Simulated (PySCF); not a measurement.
# Electron correlation in Hs(70+) (hassium, charge +70)

[Kr] 4d2, high-spin 3F determinant. Calculation: PySCF 2.14, in an uncontracted even-tempered set (17 s from 13 bohr⁻², ratio 2.5; 11 p from 17 bohr⁻², ratio 2.5; 8 d from 17 bohr⁻², ratio 2.5; 4 f from 67 bohr⁻², ratio 2.7; 3 g from 100 bohr⁻², ratio 2.7); the non-relativistic Hamiltonian (point nucleus). Frozen: [Ar] 3d10; 10 electrons correlated; the 32 highest virtual orbitals of each spin left out.

MP2 pair energies summed by pair of shells (mhartree):

```json
{"pair": "4p-4p", "energy": "-224.11", "share (%)": "69.1"}
{"pair": "4p-4d", "energy": "-58.02", "share (%)": "17.9"}
{"pair": "4s-4p", "energy": "-19.56", "share (%)": "6.0"}
{"pair": "4s-4d", "energy": "-11.27", "share (%)": "3.5"}
{"pair": "4s-4s", "energy": "-9.32", "share (%)": "2.9"}
{"pair": "4d-4d", "energy": "-2.04", "share (%)": "0.6"}
```

Total MP2 correlation energy: -324.32 mhartree.

At this charge a non-relativistic calculation is a model, useful for the Z dependence of the correlation energy.

Spin-orbit coupling is strong in this species, so the high-spin LS determinant is a model state.
